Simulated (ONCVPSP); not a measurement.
## Building the ONCV potential for Zr (Z = 40) (PBE, scalar-relativistic).

ONCVPSP 4.0.1 input, shortened (lines: element, Z, core and valence counts, functional; n l f; lmax; l rc ep ncon nbas qcut; lloc lpopt rc5 dvloc0; l nproj debl; icmod fcfact rcfact), PBE, scalar-relativistic:

```
  Zr 40.00    8    2        4      upf
    1    0    2.00
    2    0    2.00
    2    1    6.00
    3    0    2.00
    3    1    6.00
    3    2   10.00
    4    0    2.00
    4    1    6.00
    4    2    2.00
    5    0    1.50
    2
    0    2.35    0.00    5    8    2.50
    1    2.40    0.03    3    6    3.50
    2    2.25    0.00    4    9    7.80
    4    5    1.50    0.00
    0    2    1.90
    1    1    3.40
    2    2    1.30
    3    4.25    1.20
```

Problem. Is a potential produced?

Solution. No. ONCVPSP 4.0.1 stopped with "optimize: ERROR ps0norm > uunorm, code will stop": the continuity conditions at rc already need more norm inside rc than the all-electron wave has, so norm conservation cannot be met. It happened in the s channel.

Time and hardware: the ONCVPSP run behind this lasted 0.33 s of wall time on one thread (processor not recorded).
